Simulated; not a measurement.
All-electron atom: Hf20+ in [Kr] 4d10 4f6.

All-electron calculation, scalar-relativistic Kohn-Sham, RPBE, spin-polarised, spherical densities, finite nucleus; open shells are filled with parallel spins first (spin-orbit coupling, left out, can overturn this in heavy ions); Fermi nuclear charge, rms radius 5.347 fm. Program: a radial shooting solver on a logarithmic mesh with Libxc functionals.

Energy parts (eV):
| part | energy |
|---|---|
| total | -406048.07 |
| kinetic | 445156.49 |
| electron-nucleus | -972702.93 |
| Hartree | 129331.07 |
| exchange-correlation | -7832.71 |

Orbitals (lengths in bohr, moments of r in powers of bohr; r(max) is where P^2 peaks; r(90%) holds 90 % of the orbital's charge):
| orbital | occ. | eigenvalue (eV) | r(max) | r(90%) | <r> | <1/r> |
|---|---|---|---|---|---|---|
| 1s down | 1 | -65811.50 | 0.01190 | 0.0345 | 0.01899 | 83.79 |
| 1s up | 1 | -65811.48 | 0.01190 | 0.0345 | 0.01899 | 83.79 |
| 2s up | 1 | -11706.76 | 0.06807 | 0.125 | 0.08039 | 19.56 |
| 2s down | 1 | -11706.63 | 0.06807 | 0.125 | 0.08039 | 19.56 |
| 2p up | 3 | -10346.58 | 0.05567 | 0.117 | 0.07174 | 17.85 |
| 2p down | 3 | -10346.50 | 0.05567 | 0.117 | 0.07173 | 17.85 |
| 3s up | 1 | -3092.127 | 0.1922 | 0.306 | 0.2086 | 7.241 |
| 3s down | 1 | -3087.128 | 0.1920 | 0.305 | 0.2083 | 7.251 |
| 3p up | 3 | -2685.514 | 0.1898 | 0.312 | 0.2084 | 6.715 |
| 3p down | 3 | -2680.497 | 0.1897 | 0.311 | 0.2081 | 6.725 |
| 3d up | 5 | -2203.757 | 0.1547 | 0.293 | 0.1889 | 6.350 |
| 3d down | 5 | -2199.963 | 0.1546 | 0.293 | 0.1886 | 6.359 |
| 4s up | 1 | -1035.184 | 0.4322 | 0.651 | 0.4558 | 3.163 |
| 4s down | 1 | -1026.501 | 0.4324 | 0.651 | 0.4563 | 3.156 |
| 4p up | 3 | -897.0178 | 0.4504 | 0.689 | 0.4784 | 2.913 |
| 4p down | 3 | -888.6344 | 0.4506 | 0.691 | 0.4791 | 2.906 |
| 4d up | 5 | -719.0559 | 0.4567 | 0.734 | 0.4975 | 2.653 |
| 4d down | 5 | -710.7862 | 0.4572 | 0.736 | 0.4988 | 2.643 |
| 4f up | 6 | -521.2813 | 0.4118 | 0.778 | 0.5048 | 2.348 |
| 4f down | 0 | -512.5021 | 0.4135 | 0.785 | 0.5080 | 2.337 |

The highest occupied level is 4f up at -521.28 eV. The spin density at the nucleus is -26.83 e/bohr^3 (1s 0.13, 2s -3.44, 3s -46.39, 4s 22.88).

Run time: the run behind this needed 0.2 s of wall time on one thread of Arm Neoverse V2. The host was shared with other jobs.
